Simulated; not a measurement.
Consider the hydrogenolysis of a B–Cl bond: `O=C=NB(Cl)Cl` + H₂ → `O=C=NBCl` + HCl.

Isolated molecules relaxed with PBE0-D4/def2-TZVP; ΔE leaves out vibrations. CCSD(T)/CBS is the MP2 limit (def2-TZVPP, def2-QZVPP) plus CCSD(T) − MP2 in def2-TZVPP, frozen cores. This one scheme is used for every species. Functionals use def2-TZVPP. One conformer a species, not always the lowest.

`O=C=NB(Cl)Cl`:

Cartesian coordinates in Å:
```
O 0.458 -1.861 -1.868
C 0.381 -0.964 -1.142
N 0.367 0.010 -0.437
B -0.178 0.661 0.682
Cl -1.423 -0.096 1.650
Cl 0.395 2.249 1.114
```

H₂:

```xyz
2

H    -0.182    0.197   -0.260
H     0.182   -0.197    0.260
```

`O=C=NBCl`:

```xyz
6

O     0.803   -0.298    2.485
C     0.618   -0.116    1.357
N     0.517    0.098    0.179
B    -0.244    0.140   -1.001
Cl   -1.940   -0.296   -0.989
H     0.247    0.473   -2.030
```

HCl:

Cartesian coordinates in Å:
```
Cl -0.263 -0.076 -0.578
H 0.263 0.076 0.578
```

CCSD(T)/CBS gives +0.57 eV.

**Question.** Another level gave +0.55 eV. Which?
A. PBE-QIDH/def2-TZVPP
B. B2PLYP/def2-TZVPP
C. r2SCAN-D4/def2-TZVPP
D. CCSD/def2-TZVPP

**Answer.** B. B2PLYP 0.55, r2SCAN-D4 0.66, PBE-QIDH 0.59, CCSD/def2-TZVPP 0.50 eV.

Largest T1 diagnostic among the species: 0.016.

From BLYP to BHLYP (50 % exact exchange), in def2-TZVPP and without D4, ΔE moves by −0.05 eV. The D4 term adds +0.09 eV with B3LYP and +0.05 eV with PBE0; it sums over pairs of atoms, weighted by their polarisabilities, and B3LYP, whose exchange is more repulsive, gets the larger term. In def2-TZVPP, CCSD(T) changes the Hartree–Fock value by +0.21 eV (the triples alone add +0.06 eV) and MP2 changes it by +0.31 eV.

B3LYP here is the variant with VWN-RPA as its local correlation; programs differ in this.

CCSD(T)/CBS has its own doubt, a few kJ/mol and more with outer-core shells, so smaller differences from it don't rank the levels.

Wall times of runs on species here (2 to 6 atoms): CCSD(T)/def2-QZVPP single point (2 runs), 0.15 to 0.95 s each on 2 threads; r2SCAN-D4/def2-TZVPP single point (4 runs), 0.2 to 3.2 s each on 2 to 4 threads; CCSD(T)/def2-TZVPP single point (4 runs), 0.1 to 66 s each on 2 to 4 threads; PBE0-D4/def2-TZVP vibrational analysis (4 runs), 0.15 to 69 s each on 2 to 4 threads. The processor was Arm Neoverse V2 (where recorded). Some hosts were shared with other jobs. The program was a development build.
